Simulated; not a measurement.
Results at the PBE0-D4/def2-TZVP geometry: HOMO–LUMO gap (PBE/def2-TZVPP) 4.40 eV; HOMO–LUMO gap (B3LYP/def2-TZVPP) 6.36 eV; HOMO energy (ωB97M-V/def2-TZVPP) -10.17 eV.

Each molecule was computed in one conformer, which needn't be the lowest.

(1) Which molecule gave them?
A. `Cl[SiH]1PS1`
B. `C[CH]([AlH2])BF`
C. `O[SiH](Cl)C1=CN1`
D. `C=NBCCl`

Results:

(1) D. The others give `O[SiH](Cl)C1=CN1`: 2.98, 4.78, -8.78; `C[CH]([AlH2])BF`: 4.01, 5.60, -9.94; `Cl[SiH]1PS1`: 4.08, 5.66, -9.33.

B3LYP here is the variant with VWN-RPA as its local correlation; programs differ in this.

Wall time of a run on species here: PBE0-D4/def2-TZVP vibrational analysis, 84 s. It ran on 2 threads of Arm Neoverse V2. Shared host; development build.
